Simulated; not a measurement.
## One elementary step

Start structure (C2H5BF2, closed shell), relaxed at PBE0-D4/def2-TZVP:

```
atom    x (Å)    y (Å)    z (Å)
  B1  -0.1258   1.1790   0.8100
  C2   0.4442  -0.1879   0.3247
  C3  -0.2380  -0.7973  -0.8931
  H4  -1.2986  -0.9778  -0.7057
  F5  -1.1376   1.7857   0.2117
  F6   0.3846   1.8049   1.8591
  H7   1.5174  -0.0462   0.1430
  H8   0.4100  -0.8762   1.1790
  H9   0.2171  -1.7501  -1.1703
 H10  -0.1732  -0.1341  -1.7583
```

The step: C₂H₅BF₂ ([CH3][CH2][B]([F])[F]) → BHF₂ ([F][BH][F]) + C₂H₄ (C=C); bonds formed: B1–H4; bonds broken: B1–C2, C3–H4. Program: an electronic-structure code. Basis: def2-TZVPP and def2-QZVPP. Cores are frozen in the correlated methods. Extrapolation: Hartree–Fock as exp(−7.88 √X), correlation as X^−2.97. Energies below are by CCSD(T) at an estimated basis limit (MP2 extrapolated from triple and quadruple zeta, plus CCSD(T) − MP2 in triple zeta).

**Question.** What are the electronic barrier and the energy of the step, from the start structure to the end structure? (To be estimated.)

**Answer.** Computed: Barrier 2.695 eV; step energy 1.457 eV (uphill); reverse barrier, their difference, 1.238 eV. Barrier and step energy count from the start structure, the reverse barrier from the end structure.

The saddle point: One imaginary mode of 704i cm⁻¹.
| pair | start (Å) | saddle (Å) | end (Å) |
| --- | --- | --- | --- |
| B1–H4 | 2.89 | 1.27 | 1.19 |
| B1–C2 | 1.56 | 1.80 | 3.13 |
| C3–H4 | 1.09 | 1.69 | 3.08 |

Zero-point energy (harmonic, PBE0-D4): ZPE is 2.044 eV at the start and 1.967 eV at the saddle, so the barrier goes from 2.695 to 2.619 eV.

T1 diagnostic: at most 0.013.

Labels in which every atom is bracketed show which atoms are joined, not bond orders.

For scale, one of the runs: CCSD(T)/def2-TZVPP, 225 basis functions, launched by `dft run in.yaml --threads 4 --pin off --events-out ev --progress --plain --max-ram 9574MiB`. Time: 76 s of wall clock on 4 CPU threads of an Intel Xeon; the host was shared. Peak host memory: 4 GiB.
